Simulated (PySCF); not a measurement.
The molecule is the adduct of BCl2(OH) with dimethylamine, with one B–Cl bond (to the second Cl listed) stretched to 2.4 times its length, so this is not an equilibrium structure. SCF-reference properties are those of the closed-shell RHF determinant, not of the CASCI state, and the two can differ strongly at such a stretch.

The PySCF input:
```python
from pyscf import gto, scf, mcscf
import numpy

mol = gto.M(
    atom='''
B     0.18672752    0.48773510   -0.22913429
Cl    1.22338018   -0.36457173   -1.53718149
Cl    2.19790705    0.22446871    3.73355760
O    -0.26118798    1.74734773   -0.59430433
H     0.41233191    2.41554831   -0.70832652
C    -2.13390151    0.16449569    0.81413327
N    -1.16412219   -0.43519265   -0.11073193
C    -0.90123257   -1.83669702    0.23357144
H    -3.06285268   -0.40450476    0.81783493
H    -1.69867579    0.17051060    1.81162956
H    -2.32364554    1.19091139    0.51088201
H    -1.55309227   -0.40006112   -1.05365454
H    -1.82855439   -2.40839679    0.23785001
H    -0.44109160   -1.87035931    1.21946338
H    -0.20657913   -2.26052311   -0.48837690
''',
    basis='sto-3g',
    verbose=4,
)

mf = scf.RHF(mol)
mf.kernel()
mc = mcscf.CASCI(mf, 5, 4)
mc.fix_spin_(ss=0.0)
mc.kernel()
occ = numpy.linalg.eigvalsh(mc.fcisolver.make_rdm1(mc.ci, mc.ncas, mc.nelecas))[::-1]
ss = mc.fcisolver.spin_square(mc.ci, mc.ncas, mc.nelecas)[0]
print('natural occupations', occ.round(4), ' <S^2>', round(ss, 4))
```

Question: Predict the total energy from CASCI(4,5)/STO-3G (PySCF).

Answer: -1140.541930 Ha

Question: Estimate the SCF-reference Mulliken (on the basis functions themselves) charges in atom order that CASCI(4,5)/STO-3G returns for this input.

Answer: B1 0.63, Cl2 -0.23, Cl3 -0.89, O4 -0.33, H5 0.28, C6 -0.09, N7 -0.30, C8 -0.09, H9 0.11, H10 0.13, H11 0.12, H12 0.28, H13 0.11, H14 0.13, H15 0.13

Question: Give the natural occupations of the active orbitals at the level CASCI(4,5)/STO-3G.

Answer: 2.00, 1.16, 0.84, 0.00, 0.00

Question: What SCF-reference dipole moment does CASCI(4,5)/STO-3G give?

Answer: 19.39 D

Question: Estimate the nuclear repulsion energy that CASCI(4,5)/STO-3G returns for this input.

Answer: 398.2876 Eh

Question: What is the computed SCF-reference HOMO-LUMO gap (CASCI(4,5)/STO-3G)?

Answer: 3.81 eV
